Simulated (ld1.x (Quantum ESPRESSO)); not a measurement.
cerium: PAW pseudisation with LDA (PZ), scalar-relativistic reference atom.

| Item | Value |
| --- | --- |
| Element | cerium (Ce) |
| Generator | ld1.x (Quantum ESPRESSO) 7.5 |
| Type | PAW |
| Functional | LDA (PZ) |
| Relativity | scalar-relativistic |
| Frozen core | [Kr] 4d10 4f1 |
| Valence charge | 11 |
| Reference configuration | 5s2 5p6 5d1 6s0 6p0 (charge +2) |
| Partial waves | 5s (bound): rcut 1.90, rcutus 2.60 bohr; 6s (bound, empty): rcut 1.90, rcutus 2.60 bohr; 5p (bound): rcut 2.20, rcutus 2.55 bohr; 6p (bound, empty): rcut 2.20, rcutus 2.55 bohr; 5d (bound): rcut 2.85, rcutus 3.80 bohr; 5d channel at 2.8 Ry: rcut 2.85, rcutus 3.80 bohr |
| Local potential | all-electron potential smoothed inside 3.50 bohr (lloc = -2) |
| Core correction | Bessel-smoothed model core inside 1.55 bohr |
| Augmentation charge | PSQ, inside the norm-conserving radii |

All-electron outer shells of the reference configuration (LDA (PZ), scalar-relativistic, ld1.x):

| shell | level (eV) | outermost node (bohr) | outermost maximum (bohr) |
| --- | --- | --- | --- |
| 5s | -53.61 | 0.75 | 1.37 |
| 5p | -36.10 | 0.81 | 1.53 |
| 4f | -18.52 | – | 0.71 |
| 5d | -15.03 | 0.92 | 2.10 |
| 6s | -13.93 | 1.79 | 3.33 |
| 6p | -10.08 | 2.08 | 4.01 |

**Question.** Does this generation succeed?

**Answer.** No. ld1.x (Quantum ESPRESSO) 7.5 stopped with "new_paw_hamiltonian: negative rho": the spherical valence density built from the smooth waves and the augmentation charge turned negative at some radius.

The run behind this lasted 0.13 s of wall time on one thread (processor not recorded).
